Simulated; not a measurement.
The numbers below are computed, except where a source is named.
Db+, configuration [Rn] 5f14 6d2 7s2. Level of theory: Dirac Kohn-Sham, LDA (Slater exchange, Perdew-Wang correlation), spin-unpolarised, spherical densities, point nucleus; open shells fill j = l - 1/2 first (a radial shooting solver on a logarithmic mesh with Libxc functionals).

Spin-orbit splittings of the eigenvalues, e(l+1/2) - e(l-1/2), with zeta = 2 splitting/(2l+1) and mean radii in bohr:

shell  occ.  splitting (eV)  zeta (eV)  <r> j=l-1/2  <r> j=l+1/2
2p        6            7585       5057      0.03590      0.04811
3p        6            1807       1205       0.1111       0.1329
3d       10           331.7      132.7       0.1136       0.1198
4p        6           501.6      334.4       0.2531       0.2939
4d       10           85.83      34.33       0.2863       0.2976
4f       14           24.52      7.005       0.2782       0.2836
5p        6           136.4      90.94       0.5277       0.6120
5d       10           19.78      7.913       0.6598       0.6874
5f       14           3.340     0.9542       0.8889       0.9157
6p        6           22.89      15.26        1.219        1.486
6d        2           1.335     0.5340        2.210        2.374

The calculation behind this needed 0.22 s of wall time on one thread (processor not recorded).
